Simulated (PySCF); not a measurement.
Mean harmonic wavenumber (cm⁻¹) of eight boron compounds: PBE-D3(BJ) beside B3LYP-D3(BJ), computed with PySCF for isolated molecules in the bases named; differences from unrounded values. The eight are the first of their class met in an unordered collection, after screening for sound electronic states; none was chosen by its value. Each level has its own optimised geometry.

```json
[
 {"molecule": "C2H4BN3, SMILES NB1N=CC=N1", "basis": "def2-SVP", "B3LYP-D3(BJ)": "1350"},
 {"molecule": "N-ethyl-methylboronamidic acid (C₃H₁₀BNO), SMILES CCNB(C)O", "basis": "def2-SVP", "B3LYP-D3(BJ)": "1455"},
 {"molecule": "C2H6BF2N, SMILES C(B(N)CF)F", "basis": "def2-SVP", "B3LYP-D3(BJ)": "1337"},
 {"molecule": "C3H4BFO, SMILES OB(C=C=C)F", "basis": "def2-SVP", "B3LYP-D3(BJ)": "1251"},
 {"molecule": "C4H8BN, SMILES NB1CC=CC1", "basis": "def2-SVP", "B3LYP-D3(BJ)": "1440"},
 {"molecule": "C₃H₇BO₂, SMILES CB1OC[C@H]1O", "basis": "def2-SVP", "B3LYP-D3(BJ)": "1384"},
 {"molecule": "B(F)(OMe)(SMe) (C₂H₆BFOS), SMILES CSB(OC)F", "basis": "def2-SVP", "B3LYP-D3(BJ)": "1297"},
 {"molecule": "C₃H₇BO₃, SMILES C1[C@@H](O)B(OC1)O", "basis": "def2-SVP", "B3LYP-D3(BJ)": "1372"}
]
```

**Question.** Estimate the PBE-D3(BJ) values and say how PBE-D3(BJ) differs from B3LYP-D3(BJ) over the set. (An estimate is asked for; the answer gives what the named calculation found.)

**Answer.** 
| molecule | PBE-D3(BJ) | difference |
|---|---|---|
| C2H4BN3, SMILES NB1N=CC=N1 | 1311 | -39 |
| N-ethyl-methylboronamidic acid (C₃H₁₀BNO), SMILES CCNB(C)O | 1419 | -36 |
| C2H6BF2N, SMILES C(B(N)CF)F | 1300 | -38 |
| C3H4BFO, SMILES OB(C=C=C)F | 1217 | -35 |
| C4H8BN, SMILES NB1CC=CC1 | 1403 | -37 |
| C₃H₇BO₂, SMILES CB1OC[C@H]1O | 1347 | -38 |
| B(F)(OMe)(SMe) (C₂H₆BFOS), SMILES CSB(OC)F | 1263 | -34 |
| C₃H₇BO₃, SMILES C1[C@@H](O)B(OC1)O | 1333 | -39 |
PBE-D3(BJ) lies below B3LYP-D3(BJ) in 8 and above it in 0 of the eight; the mean signed difference is -37 and the largest -39 cm⁻¹.
